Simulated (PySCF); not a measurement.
Ge2H4O6

The system: Ge2H4O6, a molecule drawn as a unit of a network glass or zeolite (built as: Ge Ge, OH ends, O bridges); neutral, singlet. The structure, one conformer, was relaxed in the gas phase by PBE0-D3(BJ)/def2-SVP. No frequency run checks that it is a minimum.

SMILES: [OH][Ge]1([OH])[O][Ge]([OH])([OH])[O]1

Coordinates in Å:
```
O1     -2.767    0.450    0.142
Ge2    -1.274   -0.452    0.009
O3     -1.746   -2.128   -0.038
O4     -0.127    0.026   -1.285
Ge5     1.200    0.313   -0.095
O6      1.893    1.910   -0.051
O7      2.583   -0.732   -0.243
O8      0.011   -0.072    1.205
H9     -2.653    1.406    0.183
H10    -2.697   -2.244    0.073
H11     1.242    2.601    0.114
H12     2.338   -1.659   -0.345
```

Shieldings: GIAO PBE0/pcSseg-1. Shifts are against computed references at the same level: H TMS (σ 31.27 ppm). Core levels by delta-SCF with SCAN, pcX-2 on the ionised atom and pcseg-1 elsewhere, spin-free X2C; from the vacuum level, for chosen atoms.

**Question.** Give the NMR and core-level values of the distinct atoms.

**Answer.** 
```
atoms   bonded to  σ (ppm)  δ (ppm)  core level (eV)
   O1  1 Ge + 1 H    281.6        -        1s 539.10
  Ge2         4 O   1326.5        -                -
   O3  1 Ge + 1 H    289.6        -        1s 539.05
O4 O8        2 Ge    156.0        -        1s 537.56
  Ge5         4 O   1327.8        -                -
   O6  1 Ge + 1 H    286.6        -        1s 539.05
   O7  1 Ge + 1 H    285.1        -        1s 538.96
   H9         1 O    29.57     1.70                -
  H10         1 O    29.25     2.02                -
  H11         1 O    29.83     1.44                -
  H12         1 O    29.51     1.76                -
```

Values are those of this one static structure; atoms that internal rotation interchanges would show their mean in an NMR spectrum.

**Question.** Which of O1, O3, O4, O6, O7 holds its core electrons tightest, and by how much against the loosest?

**Answer.** O1 (bonded to 1 Ge + 1 H), by 1.54 eV over O4 (bonded to 2 Ge).

**Question.** By CAM-B3LYP/def2-SVPD (TDDFT singlets, Tamm-Dancoff triplets, ionisation by delta-SCF), where does absorption start, and what does vertical ionisation take?

**Answer.** The first singlet with intensity lies at 6.82 eV (f 0.062); what lies below it is dark. The lowest singlet lies at 6.61 eV (f 0.001), the strongest of the first 6 at 7.41 eV (f 0.091), the lowest triplet at 6.22 eV; vertical ionisation takes 11.48 eV.

Shieldings and excitations lack spin-orbit coupling, which matters at and next to atoms heavier than Zn.

Run times: 3 timed runs behind this (inputs of 12 atoms) took 41 s to 10 min of wall time each, on one thread of Arm Neoverse V1. Of these: PBE0/pcSseg-1 NMR shielding, 41 s; TDDFT CAM-B3LYP/def2-SVPD, 10 min. Each time covers all that its run computed. The hosts were shared with other jobs, which can slow a run.
